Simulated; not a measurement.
Input (PBE/def2-TZVPD):

Input:
```yaml
crystal:
  periodic: [false, false, false]
  atoms:
    - {symbol: C, position_ang: [2.50816554, -0.19319897, 0.04710574]}
    - {symbol: C, position_ang: [1.13015895, -0.77633961, -0.17599021]}
    - {symbol: C, position_ang: [0.06625295, 0.04601979, -0.26577777]}
    - {symbol: C, position_ang: [0.03361950, 1.57137540, -0.19857788]}
    - {symbol: C, position_ang: [-1.31964331, -0.55133792, -0.44511142]}
    - {symbol: C, position_ang: [-2.17956736, -0.52491130, 0.82789127]}
    - {symbol: H, position_ang: [2.93153336, -0.58700177, 0.98177660]}
    - {symbol: H, position_ang: [3.19548690, -0.53497966, -0.73929011]}
    - {symbol: H, position_ang: [2.62192210, 0.91625286, 0.09952466]}
    - {symbol: H, position_ang: [-0.41336947, 2.00747596, -1.10620179]}
    - {symbol: H, position_ang: [1.03140349, 2.00055135, -0.08887362]}
    - {symbol: H, position_ang: [-0.57021395, 1.94828076, 0.64034001]}
    - {symbol: H, position_ang: [-1.87478179, -0.03162790, -1.24630142]}
    - {symbol: H, position_ang: [-1.18096594, -1.58928177, -0.75652625]}
    - {symbol: H, position_ang: [-2.32884773, 0.49585476, 1.19301185]}
    - {symbol: H, position_ang: [-1.67410883, -1.08904923, 1.61624367]}
    - {symbol: H, position_ang: [-3.17197554, -0.96611977, 0.66905782]}
basis:
  gaussian:
    orbitals: def2-TZVPD
hamiltonian:
  xc: {name: PBE}
total_charge: -1
output: {forces: true}
```

End of the output:

```
integrals: 0.29 GiB planned
1605 factors; their error is unknown
0.48 GiB of the device are held for the grids
1.85 GiB of device memory are held for the factors and their scratch space
mean field: 2.16 GiB planned
mean field evaluation 1: about -6376.0284 eV, gradient 8.1e1 eV
mean field evaluation 2: about -6211.0891 eV, gradient 2.1e2 eV
mean field evaluation 4: about -6392.3715 eV, gradient 1.7e1 eV
mean field evaluation 8: about -6393.0516 eV, gradient 3.6e-1 eV
mean field evaluation 16: about -6392.9814 eV, gradient 2.0e-3 eV
mean field -6392.98142747 eV, -234.9377341410 hartree, gradient 4.7e-5 eV, S^2 0.000000; 1 other end points of the search recorded, 0 dependent functions left out
the calculation of the forces begins
reference -6392.98149507 eV, -234.9377366253 hartree; 24, 24 occupied and 297, 297 virtual orbitals, 1605 factors
Total energy: -6392.98149507 eV, -234.9377366253 hartree
Atom 0 at     2.508166    -0.193199     0.047106 Å, force    -0.184887    -0.220112    -0.039288 eV/Å
Atom 1 at     1.130159    -0.776340    -0.175990 Å, force     0.376703    -0.035660     0.018553 eV/Å
Atom 2 at     0.066253     0.046020    -0.265778 Å, force    -0.370684     0.116192    -0.035622 eV/Å
Atom 3 at     0.033619     1.571375    -0.198578 Å, force    -0.006947    -0.212059    -0.012930 eV/Å
Atom 4 at    -1.319643    -0.551338    -0.445111 Å, force     0.001945     0.100408     0.184828 eV/Å
Atom 5 at    -2.179567    -0.524911     0.827891 Å, force     0.078827     0.004390    -0.171954 eV/Å
Atom 6 at     2.931533    -0.587002     0.981777 Å, force     0.108744    -0.098775     0.193224 eV/Å
Atom 7 at     3.195487    -0.534980    -0.739290 Å, force     0.158081    -0.088512    -0.152890 eV/Å
Atom 8 at     2.621922     0.916253     0.099525 Å, force    -0.015038     0.301082     0.008438 eV/Å
Atom 9 at    -0.413369     2.007476    -1.106202 Å, force    -0.100354     0.090622    -0.209978 eV/Å
Atom 10 at     1.031403     2.000551    -0.088874 Å, force     0.296180     0.124344     0.036323 eV/Å
Atom 11 at    -0.570214     1.948281     0.640340 Å, force    -0.136252     0.079426     0.192481 eV/Å
Atom 12 at    -1.874782    -0.031628    -1.246301 Å, force    -0.114690     0.128800    -0.196565 eV/Å
Atom 13 at    -1.180966    -1.589282    -0.756526 Å, force     0.055122    -0.294109    -0.087370 eV/Å
Atom 14 at    -2.328848     0.495855     1.193012 Å, force    -0.045983     0.256287     0.097466 eV/Å
Atom 15 at    -1.674109    -1.089049     1.616244 Å, force     0.122418    -0.151021     0.211166 eV/Å
Atom 16 at    -3.171976    -0.966120     0.669058 Å, force    -0.223184    -0.101304    -0.035881 eV/Å
Dipole moment:    -0.656424     0.666086     0.138932 e Å
```
